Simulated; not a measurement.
Reading a saddle point

A first-order saddle point of GeH6O, singlet, PBE0-D4/def2-TZVP, with one imaginary mode of 1338i cm⁻¹:

```xyz
8
angstrom
Ge -0.4436 0.4148 -0.4264
O 0.6686 -1.1308 0.2478
H 0.0451 1.8685 -0.3126
H -1.9521 0.2049 -0.2627
H -0.0689 -0.0386 -1.8682
H 0.3984 -0.4974 1.1728
H -0.2430 0.3353 1.4731
H 1.5954 -1.1568 -0.0237
```

Basis: def2-TZVPP and def2-QZVPP; cores frozen in the correlated methods. Filled d shells of the heavier atoms are correlated. The def2 sets are not built for correlating such inner shells, so the correlated values are less sure here. Extrapolation: Hartree–Fock as exp(−7.88 √X), correlation as X^−2.97.

(1) Which contacts change along the imaginary mode, and what lies on either side? (A judgement: the text doesn't fix the answer.)

(2) Which side is lower, and how far does the saddle lie above each? (An estimate is asked for; the value comes from the calculation.)

T1 diagnostic: at most 0.014.

Answers

(1) The calculation gives: The step is GeH₄O ([OH][GeH3]) + H₂ → GeH₄ + H₂O, with the molecules in contact on both sides. Shortening one way: Ge1–H7, O2–H6; lengthening the same way: Ge1–O2, H6–H7.
| pair | one side (Å) | saddle (Å) | other side (Å) |
| --- | --- | --- | --- |
| Ge1–H7 | 4.25 | 1.91 | 1.53 |
| O2–H6 | 2.55 | 1.15 | 0.96 |
| Ge1–O2 | 1.78 | 2.02 | 3.25 |
| H6–H7 | 0.75 | 1.09 | 3.03 |

(2) Computed: The side with Ge1–H7, O2–H6 short is lower by 0.074 eV; the saddle lies 2.238 eV above it and 2.164 eV above the other (CCSD(T) at an estimated basis limit (MP2 extrapolated from triple and quadruple zeta, plus CCSD(T) − MP2 in triple zeta); electronic energies).

Labels in which every atom is bracketed show which atoms are joined, not bond orders.

For scale, one of the runs: CCSD(T)/def2-TZVPP, 163 basis functions, launched by `dft run in.yaml --threads 2 --pin off --events-out ev --progress --plain --max-ram 4352MiB`. The run took 35 s on 2 CPU threads of an Arm Neoverse V2 (shared host), with 1.3 GiB of host memory at its peak.
